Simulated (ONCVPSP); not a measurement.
## La (Z = 57) ONCV: all-electron and pseudo phase curves

- Element: La
- Generator: ONCVPSP 4.0.1
- Type: optimised norm-conserving Vanderbilt (ONCV)
- Functional: LDA (Perdew-Wang 92)
- Relativity: scalar-relativistic
- Frozen core: [Xe]
- Valence charge: 3
- Reference configuration: 5d1 6s1.75 6p0.25
- Partial waves: 6s: rc 3.50 bohr, ncon 4, nbas 8, qcut 1.8 1/bohr, 3 projectors, debl 2.2 Ha; 6p: rc 4.00 bohr, ncon 5, nbas 9, qcut 2.2 1/bohr, 1 projector; 5d: rc 3.25 bohr, ncon 4, nbas 9, qcut 4.3 1/bohr, 1 projector; f scattering state at 0.14 Ha: rc 3.60 bohr, ncon 4, nbas 8, qcut 3.5 1/bohr, 2 projectors, debl 2.4 Ha
- Local potential: polynomial inside 3.20 bohr (lpopt 3, dvloc0 0 Ha)
- Core correction: Teter function, fcfact 4.75, rcfact 1.5

In the f channel the program set the typed energies aside and used -0.179, 2.221 Ha.

The phase is arctan(r·R′/R) of the radial function R(r), unwrapped; energies in Ha, scanned from -2 to 5 Ha. A pole is an energy at which the radial function vanishes at the test radius. The pseudo phase is shifted by a multiple of π to meet the all-electron one at the reference energy, and phase errors are pseudo minus all-electron; the curves can meet again beyond the range given. Levels narrower than the energy grid can be missing from the lists of poles.

| channel | radius (bohr) | reference energy (Ha) | poles, all-electron | poles, pseudo | unbroken range about the reference energy with phases within 0.05 rad | phase error 1 Ha above the reference energy (rad) |
| --- | --- | --- | --- | --- | --- | --- |
| s | 3.54 | -0.15 | -1.43, 0.67, 3.40 | 0.65, 3.37, 3.80 | -1.3 to 3.8 | -0.005 |
| p | 4.07 | -0.06 | -0.82, 0.65, 2.68 | 0.24, 0.95, 2.67 | -0.6 to 0.1 | -3.029 |
| d | 3.30 | -0.13 | 0.16, 2.38 | 0.17, 2.54 | below 0.7 | +0.155 |
| f | 3.65 | -0.18 | -0.17, 1.05, 2.92 | -0.16, 2.78 | -0.2 to -0.2 | +2.685 |

Note: no bound ghost flagged but for a GHOST(-) flag that falls on a real empty level of the atom; GHOST(+) flagged for s at 103.3 eV.

Phases in the f channel:

| E (Ha) | all-electron | pseudo |
| --- | --- | --- |
| -1.98 | 1.418 | 1.442 |
| -1.62 | 1.401 | 1.432 |
| -1.26 | 1.377 | 1.421 |
| -0.90 | 1.340 | 1.406 |
| -0.54 | 1.269 | 1.382 |
| -0.18 | -1.266 | -1.264 |
| 0.18 | -2.486 | -1.785 |
| 0.54 | -4.274 | -1.842 |
| 0.90 | -4.643 | -1.940 |
| 1.26 | -4.808 | -2.193 |
| 1.62 | -5.188 | -3.327 |
| 1.98 | -7.440 | -4.354 |
| 2.34 | -7.730 | -4.591 |
| 2.70 | -7.817 | -4.695 |
| 3.06 | -7.876 | -4.766 |
| 3.42 | -7.942 | -4.838 |
| 3.78 | -8.095 | -4.939 |
| 4.14 | -9.883 | -5.161 |
| 4.50 | -10.800 | -6.084 |
| 4.86 | -10.909 | -7.302 |

Time and hardware: the ONCVPSP run behind this took 6.5 s on one thread (processor not recorded).
